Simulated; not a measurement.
Reactions of `BO[SiH](C)C`.

Computed with an electronic-structure code on PBE0-D4/def2-TZVP structures; ΔE is electronic, products minus reactants. CCSD(T)/CBS is the MP2 limit (def2-TZVPP, def2-QZVPP) plus CCSD(T) − MP2 in def2-TZVPP, frozen cores. This one scheme is used for every species. Functionals use def2-TZVPP. For Ga outer-core shells are correlated without core-valence functions, which leaves a few kJ/mol of doubt a bond. Scalar relativity is left out up to krypton. One conformer a species, not always the lowest.

```tsv
reaction	ωB97X-V (kcal/mol)	r2SCAN-D4 (kcal/mol)	CCSD(T)/CBS(def2) (kcal/mol)
`BO[SiH](C)C` + `[F][AlH][NH][SiH3]` → `C[N]([SiH3])[AlH][F]` + `BO[SiH2]C`	22.3	23.8	23.3
`BO[SiH](C)C` + `CC(N)=S` → `CNC(C)=S` + `BO[SiH2]C`	17.3	18.6	17.9
`BO[SiH](C)C` + `BN[SiH2]C` → `BN([SiH2]C)[SiH](C)C` + `BO`	10.4	10.6	9.7
`BO[SiH](C)C` + `[NH2][GaH2]` → `C[SiH](C)[NH][GaH2]` + `BO`	8.5	8.3	7.8
`BO[SiH](C)C` + `BN` → `BN[SiH](C)C` + `BO`	11.6	11.8	11.2
`BO[SiH](C)C` + H₂ → `C[SiH2]C` + `BO`	17.7	18.8	18.6
`BO[SiH](C)C` + `BCC(C)C` → `BCC(B)C` + `CO[SiH](C)C`	44.5	41.6	44.8
```

Largest T1 diagnostic: 0.016, for `CC(N)=S`.

Wall-clock times of runs on species here: PBE0-D4/def2-TZVP vibrational analysis (13 runs), 0.15 s to 4.5 min each. They ran on 2 to 4 threads of various AMD EPYC and Arm Neoverse processors (where recorded), plus one NVIDIA H100 GPU for one of the runs. Some shared hosts and GPUs; development build.
